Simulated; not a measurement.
Species: Bk XXIX. Configuration: [Xe] 4f14 5d1. All-electron calculation, non-relativistic Kohn-Sham, LB94 model potential, spin-polarised, spherical densities, point nucleus; open shells are filled with parallel spins first (spin-orbit coupling, left out, can overturn this in heavy ions); relativity is left out, which matters for an element this heavy. Program: a radial shooting solver on a logarithmic mesh with Libxc functionals.

Normalised radial functions P(r) = r R(r), r in bohr:

| r | 5p down |
|---|---|
| 0.0005925 | 0.0009 |
| 0.0006734 | 0.0012 |
| 0.0007715 | 0.0015 |
| 0.0008769 | 0.0020 |
| 0.001005 | 0.0026 |
| 0.001142 | 0.0033 |
| 0.001308 | 0.0043 |
| 0.001487 | 0.0055 |
| 0.001703 | 0.0071 |
| 0.001936 | 0.0091 |
| 0.002218 | 0.0118 |
| 0.002521 | 0.0150 |
| 0.002888 | 0.0193 |
| 0.003283 | 0.0244 |
| 0.003761 | 0.0313 |
| 0.004274 | 0.0395 |
| 0.004897 | 0.0502 |
| 0.005566 | 0.0628 |
| 0.006377 | 0.0791 |
| 0.007247 | 0.0978 |
| 0.008303 | 0.1217 |
| 0.009437 | 0.1484 |
| 0.01081 | 0.1816 |
| 0.01229 | 0.2173 |
| 0.01408 | 0.2597 |
| 0.016 | 0.3029 |
| 0.01833 | 0.3504 |
| 0.02083 | 0.3941 |
| 0.02387 | 0.4352 |
| 0.02713 | 0.4637 |
| 0.03108 | 0.4762 |
| 0.03533 | 0.4641 |
| 0.04047 | 0.4177 |
| 0.046 | 0.3366 |
| 0.0527 | 0.2074 |
| 0.0599 | 0.0479 |
| 0.06862 | -0.1503 |
| 0.07799 | -0.3441 |
| 0.08936 | -0.5255 |
| 0.1016 | -0.6375 |
| 0.1164 | -0.6552 |
| 0.1322 | -0.5504 |
| 0.1515 | -0.3048 |
| 0.1722 | 0.0263 |
| 0.1973 | 0.4185 |
| 0.2242 | 0.7390 |
| 0.2569 | 0.9271 |
| 0.292 | 0.8893 |
| 0.3345 | 0.5953 |
| 0.3802 | 0.1199 |
| 0.4356 | -0.4874 |
| 0.495 | -1.0196 |
| 0.5672 | -1.4066 |
| 0.6446 | -1.5300 |
| 0.7385 | -1.4077 |
| 0.8394 | -1.1240 |
| 0.9616 | -0.7573 |
| 1.093 | -0.4474 |
| 1.252 | -0.2139 |
| 1.423 | -0.0887 |
| 1.63 | -0.0279 |
| 1.853 | -0.0075 |
| 2.123 | -0.0014 |

5p down: eigenvalue -907.17 eV, 3 radial nodes at r = 0.0620, 0.171, 0.391 bohr, <r> = 0.655 bohr, 90 % of the charge inside 0.915 bohr.

The run behind this needed 0.28 s of wall time on one thread (processor not recorded).
